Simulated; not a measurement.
Question: These are the eigenvalues of the occupied orbitals of an atom or ion with whole-number occupations (eV). Method: Dirac Kohn-Sham, PBE, spin-unpolarised, spherical densities, finite nucleus; Fermi nuclear charge, rms radius of each element as measured or else 0.836 A^(1/3) + 0.57 fm; computed with a radial shooting solver on a logarithmic mesh with Libxc functionals.

| orbital | eigenvalue |
|---|---|
| 1s1/2 | -131705.3 |
| 2s1/2 | -25110.47 |
| 2p1/2 | -24290.88 |
| 2p3/2 | -19294.79 |
| 3s1/2 | -6449.201 |
| 3p1/2 | -6067.770 |
| 3p3/2 | -4900.679 |
| 3d3/2 | -4295.531 |
| 3d5/2 | -4066.176 |
| 4s1/2 | -1696.908 |
| 4p1/2 | -1520.650 |
| 4p3/2 | -1208.314 |
| 4d3/2 | -928.0507 |
| 4d5/2 | -871.7067 |
| 4f5/2 | -502.5744 |
| 4f7/2 | -487.2451 |
| 5s1/2 | -389.1870 |
| 5p1/2 | -317.7530 |
| 5p3/2 | -239.2441 |
| 5d3/2 | -134.2987 |
| 5d5/2 | -122.6127 |
| 6s1/2 | -60.5129 |
| 6p1/2 | -39.6178 |
| 6p3/2 | -27.5096 |
| 5f5/2 | -10.7945 |
| 5f7/2 | -9.3349 |
| 7s1/2 | -9.2416 |

Which element is it, and in what charge state? The configuration may be excited. Open shells, if any, are shared by 2j + 1.

Answer: Z = 97, berkelium, charge +1: Bk+ in [Rn] 5f9 7s1. The list shows which subshells hold electrons but not how many an open one holds; the 1s level, -4840.1 hartree, gives Z - s = 98.4 by -(Z - s)^2/2, which with screening and relativity narrows Z to a few neighbours, and the depths of the outer levels then fix element, charge and occupations together.

Timing: the run behind this needed 0.16 s (wall time) on one thread (processor not recorded).
